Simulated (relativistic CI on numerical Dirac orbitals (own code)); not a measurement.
# Es²⁴⁺: sensitivity of the levels to the model

Base calculation: Dirac-Coulomb-Breit CI, separate exchange-only KLI orbitals for each configuration, QED by a radiative potential, unscaled Slater integrals.

CI space (outside the closed core [Kr] 4d10 4f14): 5s²5p⁶5d⁷, 5s²5p⁶5d⁶5f, 5s²5p⁵5d⁸, 5s²5p⁴5d⁹, 5s²5p⁶5d⁶6s, 5s²5p⁶5d⁶5g, 5s5p⁶5d⁸, 5s²5p⁶5d⁶6p, 5s²5p⁶5d⁵6s², 5s²5p⁶5d⁵5f6s, 5p⁶5d⁹, 5s²5p⁶5d⁶6d, 5s²5p⁶5d⁵6p², 5s²5p⁶5d⁶7s, 5s5p⁵5d⁹, 5s5p⁶5d⁶6s². Levels of other configurations are missing.

The lowest level and the first level of each name with at least 55 % of one term (blank where a level has no safe partner in the second run):

| Level | Base (cm⁻¹) | Shift (cm⁻¹) |
| --- | --- | --- |
| 5s²5p⁶5d⁷ ⁴F9/2 | 0 | 0 |
| 5s²5p⁶5d⁷ ⁴F7/2 | 124121 | +754 |
| 5s²5p⁶5d⁷ ⁴P5/2 | 146185 | -1077 |
| 5s²5p⁶5d⁷ ²H11/2 | 159953 | -2966 |
| 5s²5p⁶5d⁷ ²F5/2 | 176936 | -4434 |
| 5s²5p⁶5d⁷ ²D3/2 | 211934 | -7247 |
| 5s²5p⁶5d⁷ ⁴F5/2 | 264540 | -243 |
| 5s²5p⁵5d⁸ ⁴G°11/2 | 1100588 | +8017 |

At this charge energies of transitions that change n are usually good to better than 1 %, and those within a shell (Δn = 0) to a few per cent. Terms inside the open d or f shell come out 10 to 20 % too wide with unscaled integrals.

(1) One thing was changed in a second run, which moved the levels as shown. Which?
A. Breit term removed
B. configuration mixing switched off
C. only the first 3 configurations
D. QED terms removed
E. valence Slater integrals scaled by 0.9

Answers

(1) E. Valence Slater integrals scaled by 0.9. Scaling acts on the splittings between terms and on the mixing, and leaves the fine structure of pure LS terms nearly alone; in jj coupling it moves the levels of one term differently.

LS names give the leading component of a level, which can be under half, so a name can repeat, a term be missing and a line seem to break the LS rules.

Timing: two timed runs behind this took 1.7 s of wall time each, on one thread (processor not recorded).
